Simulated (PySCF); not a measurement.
Ga(H)(Cl)2(NH3) (Cl₂GaH₄N), SMILES N.[Cl][GaH][Cl] (of its parts, which are bonded in the computed structure), neutral, multiplicity 1. Atoms are numbered in the order given.

```xyz
8

Ga     0.5368    -0.1034     0.0000
H      2.0554    -0.4467     0.0000
Cl    -0.3731     0.6923     1.8226
Cl    -0.3731     0.6923    -1.8226
N     -0.5369    -1.9043     0.0000
H     -1.1348    -1.8969     0.8288
H      0.0150    -2.7622     0.0000
H     -1.1348    -1.8969    -0.8288
```
Charge 0, spin multiplicity 1.

Geometry: PBE0-D3(BJ)/def2-SVP. The structure was generated by enumeration; whether it is a known compound was not checked.

Two levels are set side by side: PBE/pcSseg-1 (PySCF) and PBE0/pcSseg-1 (PySCF). GIAO shifts against HCl (³⁵Cl), NH3 (¹⁵N), TMS (¹H) at the same level; non-relativistic, no solvent, atoms listed together averaged. Without spin–orbit terms, shifts of atoms bonded to Cl or Br come out too high at both levels. Differences are taken from unrounded values.

| quantity | PBE0 | PBE | PBE minus PBE0 |
|---|---|---|---|
| δ(¹H) of H2 (ppm) | 5.24 | 5.54 | 0.31 |
| δ(³⁵Cl) of Cl3, Cl4 (ppm) | 10.3 | 44.7 | 34.4 |
| δ(¹⁵N) of N5 (ppm) | 51.6 | 58.1 | 6.5 |
| δ(¹H) of H6, H7, H8 (ppm) | 2.61 | 2.48 | -0.13 |

Rough cost on one machine, each run with all the roots and properties that it gave: PBE0 against PBE within a factor of 2.
